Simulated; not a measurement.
Compare A (`[SiH3]CBS`) with its isomer B (`C[SiH2]BS`).

Calculated with an electronic-structure code (gas phase, PBE0-D4/def2-TZVP geometries, no zero-point term in ΔE). CCSD(T)/CBS adds triple-zeta CCSD(T) − MP2 to the extrapolated MP2 energy (def2 sets, frozen cores). DFT in def2-TZVPP. B3LYP here is the variant with VWN-RPA as its local correlation; programs differ in this. One conformer a species, not always the lowest.

A:

Z-matrix (Å, degrees):
```
Si
C 1 1.887
H 1 1.486 2 109.9
H 1 1.487 2 109.9 3 119.7
H 1 1.486 2 110.8 3 -120.2
B 2 1.547 1 109.1 3 66.7
H 2 1.094 1 106.4 3 -56.8
H 2 1.095 1 105.9 3 -172.8
S 6 1.782 2 125.0 1 -91.1
H 6 1.196 2 121.7 1 85.2
H 9 1.346 6 99.1 2 -2.9
```

B:

```xyz
11

C    -1.5504    0.8154    0.3150
Si   -0.3608   -0.4782   -0.3487
B     1.4064   -0.4482    0.6022
S     2.9581   -0.2897   -0.2199
H    -1.1439    1.8210    0.1871
H    -2.5077    0.7662   -0.2083
H    -1.7349    0.6574    1.3799
H    -0.1495   -0.2649   -1.8131
H    -0.9661   -1.8344   -0.1884
H     1.5114   -0.5374    1.7906
H     2.5372   -0.2070   -1.4965
```

(1) Which isomer does CCSD(T)/CBS put lower? Give the gap. (An estimate is asked.)

(2) Give E(B) − E(A) in kcal/mol with r2SCAN-D4, B3LYP-D4, PBE0-D4, ωB97M-V, CCSD(T)/def2-TZVPP, CCSD/def2-TZVPP, B2PLYP. (Estimate.)

(3) Does the order hold for the free energy at 298.15 K (harmonic terms from PBE0-D4)? (Best estimate.)

Largest T1 diagnostic: 0.014.

## Answers

(1) The program gave: A, by 6.5 kcal/mol.

(2) The calculation gave: r2SCAN-D4 6.2, B3LYP-D4 6.5, PBE0-D4 5.8, ωB97M-V 7.4, CCSD(T)/def2-TZVPP 6.7, CCSD/def2-TZVPP 6.8, B2PLYP 6.6. None reverses the order clearly.

(3) Computed: Yes: G(B) − G(A) = +7.1 kcal/mol, for one conformer each. Modes under 60 cm⁻¹, often nearly free rotors, make the harmonic entropy too high.

Leaving LDA and LC-ωPBE aside and taking each functional with its dispersion term where it has one, the values, not all of them listed here, spread over 2.4 kcal/mol, from PBE-D4 to ωB97M-V. LDA lies +1.5 kcal/mol from PBE without D4. At CCSD(T), def2-SVP lies +0.9 kcal/mol from the extrapolated value and def2-TZVPP +0.2 kcal/mol.

Wall times of runs on species here (11 atoms): PBE-D4/def2-TZVPP single point (2 runs), 2.6 to 4.2 s each; CCSD(T)/def2-SVP single point (2 runs), 3.4 to 4.4 s each; r2SCAN-D4/def2-TZVPP single point (2 runs), 4.7 to 8 s each; B97M-V/def2-TZVPP single point (2 runs), 9 to 15 s each; PBE0-D4/def2-TZVP relaxation (2 runs), 24 to 56 s each; CCSD(T)/def2-TZVPP single point (2 runs), 4.4 to 7.6 min each. They ran on 2 threads of AMD EPYC 9B14 or Arm Neoverse V1. The hosts were shared, and the program was a development build.
